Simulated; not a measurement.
A set of 12 reactions (group exchange), with CCSD(T)/CBS values in kJ/mol:

| reaction | ΔE |
| --- | --- |
| `C#[C][In]([F])[Cl]` + GeH₄ → `[F][In]([Cl])[GeH3]` + `C#C` | -50.1 |
| `CC#CCCCC` + `[OH][GeH3]` → `CC#[C][GeH2][OH]` + `CCCC` | -49.1 |
| `[CH3][AlH][N]=C=O` + Cl₂ → `O=C=[N][AlH][Cl]` + `CCl` | -265.8 |
| `C=NC(F)OC` + `CCl` → `COC(F)CCl` + `C=N` | -9.2 |
| `[SiH3][O][Cd][Cl]` + `COC(N)(F)F` → `C[O][Cd][Cl]` + `NC(F)(F)O[SiH3]` | 43.7 |
| `O[SiH]1CS1` + `C#C` → `C#C[SiH]1CS1` + H₂O | 60.2 |
| `[AlH2][CH2]C(Cl)Cl` + `OC1CC1` → `O[C]1([AlH2])CC1` + `CC(Cl)Cl` | 20.7 |
| `O=COC[SiH3]` + `[SiH3][SeH]` → `[SiH3]C[SiH2][SeH]` + `O=CO` | -112.9 |
| `[CH3][GeH]([Cl])[SeH]` + `BCN=C` → `BC/N=C/[SeH]` + `[CH3][GeH2][Cl]` | 93.7 |
| `CSB[TeH]` + `CO[SiH3]` → `[SiH3]OC[TeH]` + `BSC` | 91.2 |
| `F[SiH2][SiH2]S` + `BF` → `FB[SiH2]S` + `F[SiH3]` | 20.2 |
| `C/C=C(\F)[SiH3]` + `CB(F)F` → `FB(F)C[SiH3]` + `C/C=C\F` | -7.1 |

Isolated molecules relaxed with PBE0-D4/def2-TZVP; ΔE leaves out vibrations. CCSD(T)/CBS adds triple-zeta CCSD(T) − MP2 to the extrapolated MP2 energy (def2 sets, frozen cores). This one scheme is used for every species. Double bonds are as drawn, so ΔE can hold a change between cis and trans. DFT in def2-TZVPP. B3LYP here is the variant with VWN-RPA as its local correlation; programs differ in this. def2 core potentials past Kr. For Cd, Ge, In, Se, Te outer-core shells are correlated without core-valence functions, which leaves a few kJ/mol of doubt a bond. Scalar relativity is left out up to krypton. One conformer a species, not always the lowest. Close contacts that the SMILES don't draw, and that count in the energies: Cl···Al 2.53 Å in `[AlH2][CH2]C(Cl)Cl`.

Task: Give the mean, mean absolute and largest difference (level minus CCSD(T)/CBS, kJ/mol) for: PBE-D4, PBE0-D4, B3LYP-D4, ωB97X-V, ωB97M-V, B2PLYP, PBE, PBE0, B3LYP, CCSD/def2-TZVPP, HF/def2-QZVPP, MP2/def2-QZVPP, SCS-MP2/def2-QZVPP, MP2/CBS(def2). (Estimate.)

Result: Computed: 
```
             level  mean  mean absolute  largest
            PBE-D4   0.6            7.7     18.9
           PBE0-D4   0.9            4.5      7.8
          B3LYP-D4   0.6            5.0     -8.7
           ωB97X-V   1.7            3.2      7.7
           ωB97M-V   1.3            2.5      6.4
            B2PLYP   0.6            2.8      9.0
               PBE   0.8            7.5     19.0
              PBE0   1.1            4.4     -6.9
             B3LYP   1.0            6.0     16.5
   CCSD/def2-TZVPP   0.5            3.1      8.5
     HF/def2-QZVPP   2.5            9.2    -26.4
    MP2/def2-QZVPP  -1.3            3.1    -11.7
SCS-MP2/def2-QZVPP  -0.3            2.5     -8.1
     MP2/CBS(def2)  -1.6            2.9    -11.0
```

The largest T1 diagnostic in the set is 0.016, for `O=CO` (customary mark 0.02).

CCSD(T)/CBS is a level of theory with its own doubt, and the functionals carry their triple-zeta basis error, so these figures describe this set and don't rank the functionals.

Wall times of runs on species here (2 to 19 atoms): PBE-D4/def2-TZVPP single point (46 runs), 0.25 to 14 s each on 2 to 4 threads, plus one NVIDIA H100 GPU for one of the runs; B3LYP-D4/def2-TZVPP single point (46 runs), 0.25 to 23 s each on 2 to 4 threads, plus one NVIDIA H100 GPU for one of the runs; wB97X-V/def2-TZVPP single point (46 runs), 0.5 to 36 s each on 2 to 4 threads, plus one NVIDIA H100 GPU for one of the runs; CCSD(T)/def2-QZVPP single point (10 runs), 1.4 s to 8 min each on 2 to 4 threads; PBE0-D4/def2-TZVP relaxation (46 runs), 0.8 s to 3.1 min each on 2 to 4 threads, plus one NVIDIA H100 GPU for one of the runs; PBE0-D4/def2-TZVP vibrational analysis (33 runs), 0.8 s to 11 min each on 2 to 4 threads. They ran on various AMD EPYC, Arm Neoverse and Intel Xeon processors (where recorded). Some hosts and some GPUs were shared, and the program was a development build.
